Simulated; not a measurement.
All-electron atom: the lead ion Pb55+ in [Ar] 3d9 (the NIST ground configuration). Calculated with a radial shooting solver on a logarithmic mesh with Libxc functionals: scalar-relativistic Kohn-Sham, exchange-only LDA, spin-polarised, spherical densities, finite nucleus; open shells are filled with parallel spins first (spin-orbit coupling, left out, can overturn this in heavy ions); Fermi nuclear charge, rms radius 5.5012 fm.

Normalised radial functions P(r) = r R(r), r in bohr:

r,3s up,3s down,3d up
0.001983,0.6574,0.6571,0.0004
0.002842,0.8033,0.8029,0.0010
0.004042,0.9370,0.9366,0.0026
0.005747,1.0234,1.0229,0.0068
0.008171,0.9988,0.9984,0.0171
0.01171,0.7690,0.7686,0.0433
0.01665,0.2631,0.2629,0.1043
0.02368,-0.5107,-0.5105,0.2398
0.03367,-1.3174,-1.3168,0.5148
0.04826,-1.6101,-1.6092,1.0169
0.06862,-0.7644,-0.7637,1.7238
0.09758,1.0934,1.0932,2.4200
0.1387,2.6170,2.6163,2.6241
0.1989,2.4023,2.4025,1.9756
0.2828,1.0616,1.0626,0.9082
0.4021,0.1969,0.1974,0.2065
0.5717,0.0114,0.0114,0.0172
0.8195,0.0001,0.0001,0.0003

3s up: eigenvalue -6798.7 eV, 2 radial nodes at r = 0.0190, 0.0804 bohr, <r> = 0.170 bohr, 90 % of the charge inside 0.249 bohr. 3s down: eigenvalue -6793.3 eV, 2 radial nodes at r = 0.0190, 0.0804 bohr, <r> = 0.170 bohr, 90 % of the charge inside 0.249 bohr. 3d up: eigenvalue -5538.8 eV, 0 radial nodes, <r> = 0.154 bohr, 90 % of the charge inside 0.236 bohr.

Timing: the run behind this needed 0.3 s of wall time on one thread (processor not recorded).
